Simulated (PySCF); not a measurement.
Intended: Cl4Si, singlet, at a GFN2-xTB geometry, B3LYP/pcseg-1 (PySCF).

The PySCF input:
```python
from pyscf import gto, scf, dft

mol = gto.Mole()
mol.atom = '''
Si
Cl 1 2.014282
Cl 1 2.014282 2 109.471221
Cl 1 2.014282 3 109.471221 2 120.000000
Cl 1 2.014282 4 109.471221 3 -120.000000
'''
mol.basis = 'pcseg-1'
mol.verbose = 4
mol.build()

mf = dft.RKS(mol)
mf0 = mf
mf = mf0.density_fit(auxbasis='def2-universal-jkfit')
mf0.xc = 'b3lyp'
mf.kernel()
```

Output, abridged:

```
PySCF version 2.14.0

[INPUT] verbose = 4
[INPUT] num. atoms = 5
[INPUT] num. electrons = 82
[INPUT] charge = 0
[INPUT] spin (= nelec alpha-beta = 2S) = 0
[INPUT] symmetry False subgroup None
[INPUT] Mole.unit = angstrom
[INPUT] Symbol           X                Y                Z      unit          X                Y                Z       unit  Magmom
[INPUT]  1 Si     0.000000000000   0.000000000000   0.000000000000 AA    0.000000000000   0.000000000000   0.000000000000 Bohr   0.0
[INPUT]  2 Cl     2.014282000000   0.000000000000   0.000000000000 AA    3.806441317641   0.000000000000   0.000000000000 Bohr   0.0
[INPUT]  3 Cl    -0.671427345448   0.000000000000   1.899083277613 AA   -1.268813795441   0.000000000000   3.588747282429 Bohr   0.0
[INPUT]  4 Cl    -0.671427321218  -1.644654362315  -0.949541655939 AA   -1.268813749653  -3.107946314346  -1.794373673591 Bohr   0.0
[INPUT]  5 Cl    -0.671427321218   1.644654377153  -0.949541630240 AA   -1.268813749653   3.107946342385  -1.794373625026 Bohr   0.0

nuclear repulsion = 529.064718313978
number of shells = 15
number of NR pGTOs = 220
number of NR cGTOs = 90
basis = pcseg-1
ecp = {}

******** <class 'pyscf.df.df_jk.DFRKS'> ********
method = DFRKS
initial guess = minao
damping factor = 0
level_shift factor = 0
DIIS = <class 'pyscf.scf.diis.CDIIS'>
diis_start_cycle = 1
diis_space = 8
diis_damp = 0
SCF conv_tol = 1e-09
SCF conv_tol_grad = None
SCF max_cycles = 50
direct_scf = False
XC library pyscf.dft.libxc version 7.1.2
    S. Lehtola, C. Steigemann, M. J. T. Oliveira, and M. A. L. Marques,  SoftwareX 7, 1–5 (2018)
XC functionals = LDA,VWN
    P. A. M. Dirac,  Math. Proc. Cambridge Philos. Soc. 26, 376 (1930)
    F. Bloch,  Z. Phys. 57, 545 (1929)
    S. H. Vosko, L. Wilk, and M. Nusair,  Can. J. Phys. 58, 1200 (1980)
radial grids:
    Treutler-Ahlrichs [JCP 102, 346 (1995); DOI:10.1063/1.469408] (M4) radial grids

becke partition: Becke, JCP 88, 2547 (1988); DOI:10.1063/1.454033
pruning grids: <function nwchem_prune>
grids dens level: 3
symmetrized grids: False
atomic radii adjust function: <function treutler_atomic_radii_adjust>
small_rho_cutoff = 0
Set gradient conv threshold to 3.16228e-05
Initial guess from minao.
tot grids = 94704
init E= -2123.99812194001
  HOMO = -0.335495458696514  LUMO = -0.0626366461360728  gap/eV = 7.42487
cycle= 1 E= -2123.32945721592  delta_E= 0.669  |g|= 0.394  |ddm|= 2.94
  HOMO = -0.292667078333887  LUMO = -0.0894508949304633  gap/eV = 5.52979
cycle= 2 E= -2123.23724412919  delta_E= 0.0922  |g|= 0.699  |ddm|= 1.52
  HOMO = -0.3037309966788  LUMO = -0.0649926929093088  gap/eV = 6.49640
cycle= 3 E= -2123.37493085089  delta_E= -0.138  |g|= 0.0745  |ddm|= 0.98
  HOMO = -0.31197713085034  LUMO = -0.073811232002402  gap/eV = 6.48082
cycle= 4 E= -2123.37645035673  delta_E= -0.00152  |g|= 0.0147  |ddm|= 0.11
  HOMO = -0.310150747819995  LUMO = -0.0714464985673247  gap/eV = 6.49547
cycle= 5 E= -2123.37651338155  delta_E= -6.3e-05  |g|= 0.00161  |ddm|= 0.0242
  HOMO = -0.310398016248859  LUMO = -0.071727102597863  gap/eV = 6.49457
cycle= 6 E= -2123.37651417531  delta_E= -7.94e-07  |g|= 0.000164  |ddm|= 0.00308
  HOMO = -0.310385464456492  LUMO = -0.0717043181910333  gap/eV = 6.49484
cycle= 7 E= -2123.37651418452  delta_E= -9.21e-09  |g|= 3.59e-06  |ddm|= 0.000275
  HOMO = -0.310385734699314  LUMO = -0.0717043178400556  gap/eV = 6.49485
cycle= 8 E= -2123.37651418451  delta_E= 6.37e-12  |g|= 1.9e-07  |ddm|= 4.69e-06
  HOMO = -0.310385761441413  LUMO = -0.0717043152842187  gap/eV = 6.49485
Extra cycle  E= -2123.37651418451  delta_E= 1.36e-12  |g|= 3.24e-07  |ddm|= 7.08e-07
converged SCF energy = -2123.37651418451
```

Task: Diagnose this run.

Result: xc was set on the first object after density_fit() had made a second one. The run ends without an error, but with the wrong result: -2123.37651 Eh against -2130.48617 Eh for the correct input (7.11 Eh). Signs: functional in use LDA,VWN in place of b3lyp. Mend: set xc on the object that runs, ahead of any density_fit() call. The correct input, shown below, also leaves out density fitting, so its energy is that of plain RKS.
```diff
 mf = dft.RKS(mol)
-mf0 = mf
-mf = mf0.density_fit(auxbasis='def2-universal-jkfit')
-mf0.xc = 'b3lyp'
+mf.xc = 'b3lyp'
 mf.kernel()
```
